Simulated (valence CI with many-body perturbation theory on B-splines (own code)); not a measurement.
Values are calculated unless marked as measured or tabulated.
# Fr16+: what the settings do

Method: valence CI with perturbative core correlation (CI+MBPT): three valence electrons over a frozen Dirac-Fock core [Xe] 4f14, radial functions for each j: 6 s, 6 p, 5 d, 5 f, 1 g, with the one-electron correlation potential Σ1 (screened to all orders), the two-electron term Σ2, the three-electron term Σ3, Breit, model QED; selected single and double excitations, second order for the rest, scaled by the run's own slope (own B-spline code, finite nucleus).

No measured spectrum was set against this ion. As an estimate, terms of the open shell hold to 2 to 4 % of their energy, and close levels can change places. The list stops below the first excitations out of the core. Only levels of the ground parity were solved; by the run's estimate the other parity begins above the list, which can be wrong where configurations are misplaced.

The reference run has the lowest level (5d3/2^3) J=3/2 and an ionisation energy of 350.028 eV. Its largest variational space holds 3119 state functions.

Levels are named by their leading jj configuration (3d3/2^4 stands for four electrons in 3d with j = 3/2), which in mixed levels can hold well under half, so a name can repeat and another be missing. Letters in brackets count levels of one name in rising energy.

Changed runs:
A. QED terms on → off
B. natural orbitals for correlation on → off; screening of Σ1 on → off
C. correlating orbitals by l 3 3 3 3 1 → 6 5 2 4 3
D. start configuration 5d3 → 6d3 (bad on purpose)

Excitation energies of the reference run in cm⁻¹, and shifts in cm⁻¹:

```
                    Level  Reference       A       B       C
(5d3/2^2 5d5/2) J=5/2 [a]      40520    -135     +67     +42
    (5d3/2^2 5d5/2) J=3/2      50762    -126    +312    +1.5
    (5d3/2^2 5d5/2) J=7/2      54826    -145    +321     +15
    (5d3/2^2 5d5/2) J=9/2      57341    -135    +437    -3.4
    (5d3/2^2 5d5/2) J=1/2      57918    -132    +401     -10
(5d3/2^2 5d5/2) J=5/2 [b]      86167    -165    +674     -44
(5d3/2 5d5/2^2) J=7/2 [a]      96356    -264    +546     +26
    (5d3/2 5d5/2^2) J=9/2     101983    -275    +571     +25
(5d3/2 5d5/2^2) J=3/2 [a]     109076    -270    +720    -1.5
    (5d3/2 5d5/2^2) J=1/2     112966    -273    +867     -21
   (5d3/2 5d5/2^2) J=11/2     117046    -274    +889     -15
(5d3/2 5d5/2^2) J=5/2 [a]     118570    -250    +919     -33
   Ionisation energy (eV)    350.028  -0.040  +0.245  +0.010
```

Run D: It gave no result: the start configuration must fill the lowest shells above the core. The program said: "6d is not the lowest shell of its kind above the core".

Timing: 4 of the runs behind this took 38 to 41 s of wall time each, on one thread of Intel Xeon 6975P-C (Granite Rapids). The hosts were shared, so the times are rough.
